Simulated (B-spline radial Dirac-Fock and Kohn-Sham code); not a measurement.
X-ray form factors of neptunium in several charge states

Method: configuration-average Dirac-Fock orbitals. Computed with an atomic code on a B-spline grid.

Configurations: Np [Rn] 5f4 6d1 7s2; Np⁺ [Rn] 5f4 6d1 7s1; Np²⁺ [Rn] 5f5; Np⁴⁺ [Rn] 5f3; Np⁶⁺ [Rn] 5f1; Np⁷⁺ [Xe] 4f14 5d10 5f1 6s2 6p5. The first column is f₀ of Np, the others are differences from it.

```csv
s (Å⁻¹),Np,Δ Np⁺,Δ Np²⁺,Δ Np⁴⁺,Δ Np⁶⁺,Δ Np⁷⁺
0,93.000,-1.000,-2.000,-4.000,-6.000,-7.000
0.05,91.195,-0.598,-1.231,-3.052,-4.931,-5.866
0.1,87.152,-0.058,-0.046,-1.421,-2.978,-3.740
0.15,82.594,+0.095,+0.439,-0.420,-1.561,-2.090
0.2,78.038,+0.055,+0.387,-0.052,-0.791,-1.084
0.25,73.608,+0.005,+0.203,+0.025,-0.399,-0.500
0.3,69.426,-0.017,+0.062,+0.012,-0.203,-0.179
0.35,65.575,-0.019,-0.009,-0.012,-0.105,-0.022
0.4,62.074,-0.012,-0.034,-0.022,-0.049,+0.045
0.45,58.892,-0.003,-0.037,-0.017,-0.004,+0.071
0.5,55.981,+0.003,-0.035,-0.003,+0.039,+0.083
0.6,50.806,+0.006,-0.030,+0.027,+0.109,+0.099
0.7,46.313,+0.003,-0.025,+0.036,+0.126,+0.097
0.8,42.393,-0.001,-0.016,+0.026,+0.091,+0.066
0.9,38.970,-0.002,-0.005,+0.008,+0.033,+0.021
1,35.962,-0.002,+0.005,-0.007,-0.019,-0.019
1.1,33.289,-0.001,+0.011,-0.015,-0.051,-0.044
1.2,30.878,0.000,+0.014,-0.016,-0.061,-0.052
1.4,26.660,+0.001,+0.009,-0.010,-0.041,-0.036
1.6,23.126,+0.001,+0.002,-0.001,-0.010,-0.010
```
